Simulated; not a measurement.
Harmonic frequencies (cm⁻¹) at PBE0-D4/def2-TZVP from the program: 50, 78, 95, 226, 238, 310, 395, 483, 505, 571, 614, 735, 862, 936, 941, 973, 981, 1056, 1216, 1259, 1406, 1459, 1489, 1493, 1941, 2204, 2218, 2224, 3037, 3072, 3103, 3109, 3138.

Each molecule was computed in one conformer, which needn't be the lowest.

Task: Which molecule is it?
A. `[CH3][Sb]([CH3])[SiH3]`
B. `C[CH2][SbH][SiH3]`
C. `C[CH](C)[SbH2]`
D. `[CH3][Sb]([CH3])[SiH3]`

Result: B.

Wall times of runs on species here: PBE0-D4/def2-TZVP vibrational analysis (3 runs), 1.8 to 6.4 min each. They ran on 4 threads of Arm Neoverse V2 (where recorded). Some shared hosts; development build.
